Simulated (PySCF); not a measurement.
Cl₂GaH₃O₂, neutral, multiplicity 1. Atoms are numbered in the order given.

```xyz
8

Ga    -0.1198     0.1410    -0.1004
Cl     1.5973     0.0456    -1.4044
Cl     0.2152     0.2237     2.0456
O     -1.6781     0.8058    -0.7290
H     -1.6079     1.5158    -1.3784
O     -1.1064    -1.6952    -0.1159
H     -1.9629    -1.3587    -0.4463
H     -1.2514    -1.9921     0.7981
```

Geometry: B3LYP-D3(BJ)/def2-SVP. The structure was generated by enumeration; whether it is a known compound was not checked. One conformer was computed; it need not be the lowest.

Level of theory: PBE0/pcSseg-1 run with PySCF.

GIAO shieldings, no solvent; atoms listed in one row are averaged. δ = σ(ref) − σ: ³⁵Cl against HCl (σ = 945.9 ppm); ¹⁷O against H2O (σ = 334.2 ppm); ¹H against TMS (σ = 31.56 ppm), references at their B3LYP-D3(BJ)/def2-TZVP geometries, non-relativistic (without spin–orbit terms, shifts of atoms bonded to Cl or Br come out too high).

Computed chemical shifts:
```tsv
nucleus	atoms	count	δ (ppm)
³⁵Cl	Cl2, Cl3	2	0.5
¹⁷O	O6	1	64.7
¹⁷O	O4	1	52.5
¹H	H7	1	4.42
¹H	H8	1	3.35
¹H	H5	1	1.78
```
